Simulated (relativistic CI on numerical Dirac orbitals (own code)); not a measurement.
**What each ingredient does to the levels of Mt50+**

Base calculation: Dirac-Coulomb-Breit CI, orbitals from a KLI potential per configuration, QED by a radiative potential, unscaled Slater integrals.

Configurations in the expansion (outside the closed core [Ar] 3d10): 4s2 4p6 4d10 4f13, 4s2 4p6 4d9 4f14, 4s2 4p6 4d10 4f12 5s, 4s2 4p6 4d10 4f11 5s2, 4s2 4p6 4d10 4f12 5p, 4s2 4p5 4d10 4f14, 4s2 4p6 4d10 4f11 5s 5p, 4s2 4p6 4d9 4f13 5s, 4s2 4p6 4d10 4f12 5d, 4s2 4p6 4d9 4f12 5s2, 4s2 4p6 4d10 4f11 5s 5d, 4s2 4p6 4d8 4f14 5s, 4s 4p6 4d10 4f14, 4s2 4p6 4d10 4f12 5f, 4s2 4p6 4d9 4f13 5p, 4s2 4p6 4d8 4f14 5p. Levels of other configurations are missing.

Variants: (1) configuration mixing switched off; (2) one mean potential for all configurations. Shifts of the energy above 4s2 4p6 4d10 4f13 2F°_7/2, in eV, for the lowest level and the first level of each name with at least 55 % of one term (blank where a level changes its place among those of its configuration and J or its character, or is not in the variant):

```csv
Level,Base,Δ(1),Δ(2)
4s2 4p6 4d10 4f13 2F°_7/2,0.000,0.000,0.000
4s2 4p6 4d10 4f13 2F°_5/2,32.568,-0.013,-0.032
4s2 4p6 4d10 4f12 5s 4H_13/2,391.881,+0.233,-0.140
4s2 4p6 4d10 4f12 5s 2H_11/2,394.047,+0.301,-0.127
4s2 4p6 4d10 4f12 5s 4F_9/2,394.295,+0.392,-0.152
4s2 4p6 4d10 4f12 5s 4H_11/2,424.425,+0.204,-0.011
4s2 4p6 4d10 4f12 5s 4H_9/2,424.449,+0.336,-0.013
4s2 4p6 4d10 4f12 5s 4F_7/2,426.617,+0.439,-0.029
4s2 4p6 4d10 4f12 5s 4F_5/2,428.068,+0.460,-0.027
4s2 4p6 4d10 4f12 5s 4P_5/2,434.646,+0.615,-0.053
4s2 4p6 4d10 4f12 5s 2I_13/2,436.289,+0.252,-0.061
4s2 4p6 4d10 4f12 5s 2I_11/2,436.467,+0.387,-0.059
4s2 4p6 4d10 4f12 5s 4P_3/2,439.229,+0.767,-0.076
4s2 4p6 4d10 4f12 5s 2P_1/2,440.724,+0.744,-0.070
4s2 4p6 4d10 4f12 5s 4H_7/2,457.754,+0.388,+0.102
4s2 4p6 4d10 4f12 5p 4G°_11/2,499.326,+0.438,-0.234
4s2 4p6 4d9 4f14 2D_5/2,500.576,+0.054,+0.102
4s2 4p6 4d10 4f12 5p 2P°_1/2,522.889,+1.088,-0.340
4s2 4p6 4d10 4f12 5p 2K°_13/2,543.646,-0.036,-0.146
4s2 4p6 4d10 4f12 5p 2H°_11/2,544.392,+0.386,-0.140
4s2 4p6 4d9 4f14 2D_3/2,612.376,+0.122,-0.036
4s2 4p6 4d10 4f12 5p 4I°_15/2,740.456,-0.060,+0.106
```

At this charge energies of transitions that change n are usually good to better than 1 %, and those within a shell (Δn = 0) to a few per cent.

Ionisation energy from the two ground configurations alone: base 2817.09 eV.

LS names give the leading component of a level, which can be under half, so a name can repeat, a term be missing and a line seem to break the LS rules.

Run times: 3 timed runs behind this took 1.3 to 2 s of wall time each, on one thread (processor not recorded).
